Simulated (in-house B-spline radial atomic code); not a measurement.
Checks on a self-consistent run for the hassium ion Hs²⁺, [Kr] 4d10 4f14 5s2 (5p1/2)2 (5p3/2)3 5d10 (5f5/2)6 (5f7/2)7 6s2 6p6 6d6 7s2. Method: Dirac-Hartree-Fock, average of the jj configuration, Fermi nucleus of rms radius 5.96664 fm. Calculated with a B-spline radial code for spherical atoms.

```json
{"orbital": "1s1/2", "q": "2", "ε (Eh)": "-6413.86573", "<1/r>": "169.803", "<r²>": "0.000160044", "small-component weight": "0.18763"}
{"orbital": "2s1/2", "q": "2", "ε (Eh)": "-1289.78237", "<1/r>": "44.8632", "<r²>": "0.00228782", "small-component weight": "0.04585"}
{"orbital": "2p1/2", "q": "2", "ε (Eh)": "-1251.49970", "<1/r>": "45.1522", "<r²>": "0.00150218", "small-component weight": "0.046307"}
{"orbital": "2p3/2", "q": "4", "ε (Eh)": "-926.66546", "<1/r>": "27.5087", "<r²>": "0.0026498", "small-component weight": "0.035931"}
{"orbital": "3s1/2", "q": "2", "ε (Eh)": "-346.83273", "<1/r>": "15.872", "<r²>": "0.0150132", "small-component weight": "0.016061"}
{"orbital": "3p1/2", "q": "2", "ε (Eh)": "-328.90490", "<1/r>": "15.8457", "<r²>": "0.013216", "small-component weight": "0.016096"}
{"orbital": "3p3/2", "q": "4", "ε (Eh)": "-250.42536", "<1/r>": "11.1662", "<r²>": "0.0191682", "small-component weight": "0.013047"}
{"orbital": "3d3/2", "q": "4", "ε (Eh)": "-223.00379", "<1/r>": "11.0465", "<r²>": "0.0141244", "small-component weight": "0.012904"}
{"orbital": "3d5/2", "q": "6", "ε (Eh)": "-209.05139", "<1/r>": "10.2934", "<r²>": "0.0156501", "small-component weight": "0.012234"}
{"orbital": "4s1/2", "q": "2", "ε (Eh)": "-99.94396", "<1/r>": "6.7605", "<r²>": "0.067753", "small-component weight": "0.0061565"}
{"orbital": "4p1/2", "q": "2", "ε (Eh)": "-91.35606", "<1/r>": "6.66846", "<r²>": "0.0661425", "small-component weight": "0.0060739"}
{"orbital": "4p3/2", "q": "4", "ε (Eh)": "-69.08526", "<1/r>": "5.1045", "<r²>": "0.0901443", "small-component weight": "0.0049522"}
{"orbital": "4d3/2", "q": "4", "ε (Eh)": "-55.76951", "<1/r>": "4.93357", "<r²>": "0.0861143", "small-component weight": "0.0047196"}
{"orbital": "4d5/2", "q": "6", "ε (Eh)": "-52.00721", "<1/r>": "4.66589", "<r²>": "0.0930643", "small-component weight": "0.0044679"}
{"orbital": "4f5/2", "q": "6", "ε (Eh)": "-34.49486", "<1/r>": "4.43595", "<r²>": "0.0808812", "small-component weight": "0.0040958"}
{"orbital": "4f7/2", "q": "8", "ε (Eh)": "-33.40258", "<1/r>": "4.33322", "<r²>": "0.0841546", "small-component weight": "0.0039861"}
{"orbital": "5s1/2", "q": "2", "ε (Eh)": "-26.56660", "<1/r>": "3.08804", "<r²>": "0.268128", "small-component weight": "0.0022336"}
{"orbital": "5p1/2", "q": "2", "ε (Eh)": "-22.85266", "<1/r>": "2.97607", "<r²>": "0.281326", "small-component weight": "0.0021212"}
{"orbital": "5p3/2", "q": "3", "ε (Eh)": "-16.69195", "<1/r>": "2.38339", "<r²>": "0.381536", "small-component weight": "0.0016868"}
{"orbital": "5d3/2", "q": "4", "ε (Eh)": "-11.08302", "<1/r>": "2.18192", "<r²>": "0.434535", "small-component weight": "0.0014598"}
{"orbital": "5d5/2", "q": "6", "ε (Eh)": "-10.04688", "<1/r>": "2.07198", "<r²>": "0.470844", "small-component weight": "0.0013611"}
{"orbital": "5f5/2", "q": "6", "ε (Eh)": "-3.49625", "<1/r>": "1.69963", "<r²>": "0.675516", "small-component weight": "0.00096123"}
{"orbital": "5f7/2", "q": "7", "ε (Eh)": "-3.27783", "<1/r>": "1.65773", "<r²>": "0.709247", "small-component weight": "0.0009251"}
{"orbital": "6s1/2", "q": "2", "ε (Eh)": "-5.61896", "<1/r>": "1.36548", "<r²>": "1.15322", "small-component weight": "0.00064314"}
{"orbital": "6p1/2", "q": "2", "ε (Eh)": "-4.22121", "<1/r>": "1.26256", "<r²>": "1.33121", "small-component weight": "0.00056504"}
{"orbital": "6p3/2", "q": "4", "ε (Eh)": "-2.88746", "<1/r>": "1.00769", "<r²>": "1.92913", "small-component weight": "0.00040419"}
{"orbital": "6d3/2", "q": "2.4", "ε (Eh)": "-1.26443", "<1/r>": "0.771277", "<r²>": "3.20801", "small-component weight": "0.00023881"}
{"orbital": "6d5/2", "q": "3.6", "ε (Eh)": "-1.16264", "<1/r>": "0.719541", "<r²>": "3.61673", "small-component weight": "0.00020792"}
{"orbital": "7s1/2", "q": "2", "ε (Eh)": "-1.04815", "<1/r>": "0.530662", "<r²>": "6.60228", "small-component weight": "0.00011778"}
```

Electron-electron repulsion V_ee = 14697.6493 hartree.

What total energy follows from the eigenvalues?

The eigenvalues count the repulsion twice, so E = Σqε - V_ee = -28122.706 - 14697.649 = -42820.356 hartree; the run printed -42820.356.

Does the Dirac virial theorem hold?

For a point nucleus E = -2c²Σq·w, with w the small-component weight. Here Σq·w = 1.1368 and c = 137.0360, so the ratio E/(-2c²Σq·w) is 1.002885; the finite nucleus accounts for the departure from 1.

What diamagnetic shielding (Lamb formula) and susceptibility (Langevin formula) do the radii give?

σ = (α²/3)Σq<1/r> = 1077.04/(3·137.036²) = 19118 ppm, and χ = -0.79199×10⁻⁶·Σq<r²> = -51.82×10⁻⁶ cm³/mol with Σq<r²> = 65.426 bohr². Both are non-relativistic formulas without the paramagnetism of open shells; for so heavy an element the full relativistic shielding is larger by tens of per cent and can be twice as large.

The calculation behind this took 3.2 s of wall time on one thread (processor not recorded).
